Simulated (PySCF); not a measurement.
## Cf⁵⁵⁺: ionisation energy

Cf⁵⁵⁺ [Kr] 4d7 (4F) → Cf⁵⁶⁺ [Kr] 4d6 (5D), as a difference of total energies. Computed with PySCF 2.14 in an even-tempered Gaussian basis (18 s from 7.7 bohr⁻², ratio 2.5; 14 p from 10 bohr⁻², ratio 2.5; 8 d from 10 bohr⁻², ratio 2.5; 4 f from 47 bohr⁻², ratio 2.7; 3 g from 70 bohr⁻², ratio 2.7), with scalar relativity by spin-free X2C-1e. The calculations carry no spin-orbit coupling.

```json
{"method": "UHF", "ionisation energy (eV)": "3449.9"}
{"method": "B3LYP", "ionisation energy (eV)": "3452.1"}
{"method": "r2SCANh", "ionisation energy (eV)": "3451.9"}
```

Spin-orbit coupling is strong in these open shells (close to jj coupling). The scalar numbers leave it out and a first-order estimate fails, so it can dominate the gap to the real levels.

Breit and QED terms and the two-electron picture change are absent.

For comparison: 3424 ± 5 eV (theoretical estimate listed by NIST; NIST Atomic Spectra Database, ionization energies).
